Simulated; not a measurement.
All-electron atom: the uranium ion U14+ in [Xe] 4f14 5d10.

All-electron calculation, Dirac Kohn-Sham, PBE, spin-unpolarised, spherical densities, finite nucleus; Fermi nuclear charge, rms radius 5.8571 fm. Program: a radial shooting solver on a logarithmic mesh with Libxc functionals.

Energy parts (eV):
| part | energy |
|---|---|
| total | -762285.22 |
| kinetic | 932257.77 |
| electron-nucleus | -1947833.47 |
| Hartree | 266087.94 |
| exchange-correlation | -12797.46 |

Orbitals (lengths in bohr, moments of r in powers of bohr; r(max) is where P^2 peaks):
orbital	occ.	eigenvalue (eV)	r(max)
1s1/2	2	-115878.3	0.008131
2s1/2	2	-21830.94	0.04857
2p1/2	2	-21082.03	0.03464
2p3/2	4	-17255.09	0.04357
3s1/2	2	-5682.734	0.1371
3p1/2	2	-5337.075	0.1268
3p3/2	4	-4455.249	0.1446
3d3/2	4	-3899.336	0.1112
3d5/2	6	-3720.350	0.1159
4s1/2	2	-1616.991	0.3050
4p1/2	2	-1460.230	0.3008
4p3/2	4	-1229.902	0.3352
4d3/2	4	-977.9441	0.3229
4d5/2	6	-935.5028	0.3328
4f5/2	6	-604.6391	0.2830
4f7/2	8	-593.5456	0.2873
5s1/2	2	-530.3452	0.6323
5p1/2	2	-468.7213	0.6497
5p3/2	4	-412.4247	0.7190
5d3/2	4	-319.8437	0.7709
5d5/2	6	-310.9047	0.7921
6s1/2	0	-240.0814	1.246
6p1/2	0	-216.8220	1.315
6p3/2	0	-200.0215	1.433

The highest occupied level is 5d5/2 at -310.90 eV. Summed over all electrons, <r^2> = 17.63 bohr^2, which gives a Langevin (diamagnetic) susceptibility term of -14 x 10^-6 cm^3/mol. The electron density at the nucleus is 6.132e+06 e/bohr^3. The density falls to 0.001 e/bohr^3 at r = 2.02 bohr.

The calculation behind this took 0.18 s on one thread (processor not recorded).
